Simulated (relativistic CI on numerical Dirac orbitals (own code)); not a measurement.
## One change at a time: U32+

Base calculation: Dirac-Coulomb-Breit CI, orbitals from a KLI potential per configuration, a model potential for QED, unscaled Slater integrals.

Configuration list (outside the closed core [Ar] 3d10 4s2): 4p6 4d10 4f14, 4p6 4d10 4f13 5s, 4p6 4d10 4f12 5s2, 4p6 4d10 4f13 5p, 4p6 4d10 4f12 5s 5p, 4p6 4d10 4f12 5p2, 4p6 4d10 4f13 5d, 4p6 4d10 4f12 5s 5d, 4p6 4d9 4f13 5s2, 4p6 4d9 4f14 5s, 4p6 4d10 4f12 5p 5d, 4p6 4d10 4f13 5f, 4p6 4d9 4f13 5s 5p, 4p6 4d10 4f13 6s, 4p6 4d10 4f12 5d2, 4p6 4d9 4f14 5p, 4p6 4d10 4f13 6p, 4p6 4d10 4f13 5g, 4p6 4d9 4f13 5p2, 4p6 4d9 4f13 5s 5d, 4p6 4d10 4f13 6d, 4p6 4d8 4f14 5s2, 4p5 4d10 4f13 5s2, 4p6 4d9 4f14 5d, 4p6 4d9 4f13 5p 5d, 4p6 4d10 4f13 6f, 4p6 4d10 4f13 7s, 4p6 4d8 4f14 5s 5p, 4p5 4d10 4f13 5s 5p, 4p5 4d10 4f14 5s, 4p6 4d10 4f13 7p, 4p6 4d9 4f13 5d2, 4p6 4d9 4f14 5f, 4p6 4d8 4f14 5p2, 4p5 4d10 4f13 5p2, 4p6 4d8 4f14 5s 5d. Levels of other configurations are missing.

The lowest level and the first level of each name with at least 55 % of one term (blank where a level has no safe partner in the second run):

| Level | Base (cm⁻¹) | Shift (cm⁻¹) |
| --- | --- | --- |
| 4p6 4d10 4f14 1S_0 | 0 | 0 |
| 4p6 4d10 4f13 5s 3F°_4 | 1260485 | +11523 |
| 4p6 4d10 4f13 5s 3F°_2 | 1352250 | +11523 |
| 4p6 4d10 4f13 5p 3D_3 | 1815584 | +13576 |
| 4p6 4d10 4f13 5p 3G_3 | 1908610 | +13577 |
| 4p6 4d10 4f13 5p 3G_5 | 2417446 | +13578 |
| 4p6 4d10 4f13 5p 3F_4 | 2443627 | +13578 |
| 4p6 4d10 4f13 5p 3D_1 | 2496841 | +13576 |
| 4p6 4d10 4f12 5s2 3H_6 | 2588681 | +21073 |
| 4p6 4d10 4f12 5s2 3F_4 | 2601068 | +21074 |
| 4p6 4d10 4f12 5s2 3H_5 | 2676109 | +21073 |
| 4p6 4d10 4f12 5s2 3F_3 | 2694456 | +21074 |
| 4p6 4d10 4f12 5s2 3P_0 | 2713781 | +21076 |
| 4p6 4d10 4f12 5s2 3P_2 | 2734009 | +21075 |
| 4p6 4d10 4f12 5s2 1I_6 | 2748474 | +21074 |
| 4p6 4d10 4f12 5s2 3P_1 | 2761819 | +21076 |
| 4p6 4d10 4f12 5s2 3H_4 | 2775459 | +21073 |
| 4p6 4d10 4f12 5s2 1S_0 | 2915429 | +21077 |

At this charge energies of transitions that change n are usually good to better than 1 %, and those within a shell (Δn = 0) to a few per cent.

Task: One thing was changed in a second run, which moved the levels as shown. Which?
A. QED terms removed
B. Breit term removed
C. configuration mixing switched off
D. one mean potential for all configurations
E. P86 correlation estimate

Result: E. P86 correlation estimate. A correlation estimate moves all levels of a configuration together before mixing; mixed levels move by a weighted share.

LS names give the leading component of a level, which can be under half, so a name can repeat, a term be missing and a line seem to break the LS rules.

Two timed runs behind this took 6.1 s of wall time each, on one thread (processor not recorded).
